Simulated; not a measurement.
Program: an electronic-structure code. Geometries: PBE0-D4/def2-TZVP. ΔE: electronic, gas phase. CBS: def2 TZ/QZ extrapolation, frozen cores. One conformer a species, not always the lowest.

`CO[SiH2]S` + NH₃ → `CO[SiH2]N` + H₂S  (ligand exchange at the Si–S bond)

`CO[SiH2]S`:

```xyz
10

C    -0.219    0.110   -1.660
O     0.359    0.485   -0.429
Si   -0.237   -0.011    1.014
S     1.100    0.528    2.568
H     0.455    0.420   -2.460
H    -0.362   -0.975   -1.726
H    -1.187    0.600   -1.811
H    -0.445   -1.483    0.962
H    -1.514    0.670    1.350
H     2.050   -0.344    2.191
```

NH₃:

Cartesian coordinates in Å:
```
N 0.043 0.142 0.239
H 0.785 -0.523 0.059
H -0.824 -0.379 0.264
H -0.004 0.760 -0.562
```

`CO[SiH2]N`:

Cartesian coordinates in Å:
```
C -1.097 1.328 0.165
O -0.610 0.498 -0.860
Si 0.748 -0.416 -0.694
N 0.712 -1.617 0.517
H -1.427 0.743 1.031
H -0.339 2.046 0.499
H -1.953 1.886 -0.221
H 1.888 0.468 -0.327
H 0.893 -1.048 -2.023
H 1.054 -1.452 1.448
H 0.131 -2.436 0.464
```

H₂S:

Cartesian coordinates in Å:
```
S 0.394 -0.332 -0.344
H -0.228 -0.548 0.824
H -0.166 0.880 -0.480
```

```csv
level,ΔE (eV)
MP2/def2-TZVPP,-0.03
HF/CBS(def2),-0.13
```

What does CCSD(T)/CBS give? (An estimate is asked.)

Computed: -0.03 eV. The listed levels differ from it by 0.00, -0.10 eV.

Largest T1 diagnostic among the species: 0.011.

In def2-TZVPP, CCSD(T) changes the Hartree–Fock value by +0.07 eV (the triples alone add +0.02 eV) and MP2 changes it by +0.09 eV.

CCSD(T)/CBS has its own doubt, a few kJ/mol and more with outer-core shells, so smaller differences from it don't rank the levels.

Wall-clock times of runs on species here (3 to 11 atoms): CCSD(T)/def2-TZVPP single point (4 runs), 0.3 to 8 s each on 2 threads, plus one NVIDIA H100 GPU for 2 of the runs; PBE0-D4/def2-TZVP vibrational analysis (3 runs), 2.9 to 42 s each on 2 threads, plus one NVIDIA H100 GPU for one of the runs. The processor was AMD EPYC 7R13 (where recorded). Some hosts and some GPUs were shared with other jobs. The program was a development build.
